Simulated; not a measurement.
Values are calculated unless marked as measured or tabulated.
Q: Coherent X-ray form factor from a spherical all-electron density. Level of theory: scalar-relativistic Kohn-Sham, PW91, spin-polarised, spherical densities, finite nucleus; Fermi nuclear charge, rms radius of each element as measured or else 0.836 A^(1/3) + 0.57 fm (a radial shooting solver on a logarithmic mesh with Libxc functionals).

| sin(theta)/lambda (1/angstrom) | f0 (electrons) |
|---|---|
| 0.05 | 85.061 |
| 0.1 | 82.460 |
| 0.15 | 78.739 |
| 0.2 | 74.524 |
| 0.25 | 70.303 |
| 0.3 | 66.349 |
| 0.4 | 59.465 |
| 0.5 | 53.647 |
| 0.6 | 48.551 |
| 0.8 | 40.177 |
| 1 | 33.847 |
| 1.25 | 27.737 |
| 1.5 | 22.942 |
| 2 | 16.785 |

The species is in the configuration that NIST lists as its ground one. Which atom or ion scatters so?

A: The actinium ion Ac3+, [Rn]. Extrapolating in s^2 from the first two rows gives f0(0) = 85.9, near the electron count 86; among species with that count, the fall with angle is slower the higher Z, and the table is that of Z = 89; from so few rows the species is fixed only to a neighbour or two.

Time and hardware: the run behind this needed 0.31 s of wall time on one thread (processor not recorded).
